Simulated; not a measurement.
Ideal-gas functions of CH2F2OZn (`FC(F)[O][ZnH]`) at 500 K and 1 bar, from a frequency run at PBE0-D4/def2-TZVP.

Molar mass 133.41 g/mol, point group Cs (symmetry number 1), electronic degeneracy 1, moments of inertia 70.857, 260.755, 279.54 u Å². Harmonic wavenumbers (cm⁻¹, unscaled): 16, 94, 457, 458, 513, 539, 563, 740, 1010, 1057, 1301, 1348, 1389, 2004, 3102.

Use S(trans) = R[1.5 ln M + 2.5 ln T − 1.1517]; rotational temperatures θ = 24.2544 K / I; S(rot) = R[ln(√π/σ · √(T³/θAθBθC)) + 1.5]; for each mode x = 1.438777 ν̃/T, S = R[x/(eˣ − 1) − ln(1 − e⁻ˣ)] and H = RT x/(eˣ − 1); 1 cm⁻¹ = 0.0119627 kJ/mol; R = 8.31446 J/(mol·K).

Problem. By hand: the entropy, in J/(mol·K).

Solution. Translation 180.6. Rotation: θ = 0.3423, 0.093, 0.0868 K, giving 119.2. Vibration, mode by mode: 33.91, 19.21, 6.61, 6.60, 5.79, 5.45, 5.16, 3.44, 1.87, 1.68, 0.95, 0.85, 0.78, 0.18, 0.01, in all 92.5. Electronic 0.0. Sum 392.3 J/(mol·K).

Problem. By hand: H − E and G − E in kJ/mol, counted from the electronic energy.

Solution. Zero-point energy ½ × 14591 × 0.0119627 = 87.3; thermal vibration 20.5; translation, rotation and pV give 4 RT = 16.6. H − E = 124.4 kJ/mol, and G − E = 124.4 − 500 × 392.3/1000 = -71.8 kJ/mol.

Vibration gives 24 % of the entropy, 53.1 J/(mol·K) of it from the modes under 150 cm⁻¹: soft modes count most, and the harmonic formula is weakest for them. The sum counts one conformer and one mirror image; others add a mixing term.

Wall-clock times of runs on this molecule (7 atoms): PBE0-D4/def2-TZVP relaxation, 49 s; PBE0-D4/def2-TZVP vibrational analysis, 2.5 min. They ran on 4 threads of Arm Neoverse N1. The hosts were shared, so the times are rough. The program was a development build.
